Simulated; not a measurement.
Coupled-cluster diagnostics for Cu(CNMe)(vinyl) (C4H6CuN).

Geometry of the singlet (r2SCAN-D4/def2-SVP):

```xyz
12

C    -0.3467   -0.2427   -0.8925
C    -1.8124   -0.4086   -3.0125
C     1.7495    0.0087    2.1656
C     1.4604    0.7569    3.2509
Cu    0.6802   -0.1223    0.6003
N    -1.0138   -0.3180   -1.8570
H    -1.3376   -1.0778   -3.7463
H    -1.9358    0.5871   -3.4655
H    -2.8053   -0.8083   -2.7553
H     2.6994   -0.5518    2.2530
H     0.5514    1.3724    3.3191
H     2.1108    0.8043    4.1400
```

Correlated methods freeze 14 core orbitals. Another isomer (singlet) lies 0.66 eV lower at PBE0-D4/def2-TZVP; other spin states weren't run for this one.

Q: Estimate the CCSD(T) correlation energy, the shares of MP2 and (T), T1 and the reference's ⟨S²⟩ for: charge 0, singlet, own geometry in def2-SVP; and the rough time on 4 threads of Arm Neoverse V1 on a shared host.

A: 
```tsv
state	basis	correlation (eV)	MP2 share (%)	(T) share (%)	T1	⟨S²⟩ (pure)	wall time
charge 0, singlet, own geometry	def2-SVP	-29.501	96.0	4.5	0.023	0.00 (0.00)	23 s
```
Customary marks for T1 are 0.02 (closed shells), 0.045 (open shells) and about 0.05 (3d metals). T1 exceeds 0.02 in 1 of 1 rows and 0.045 in 0; the higher it lies, the less the single-reference result can be trusted.
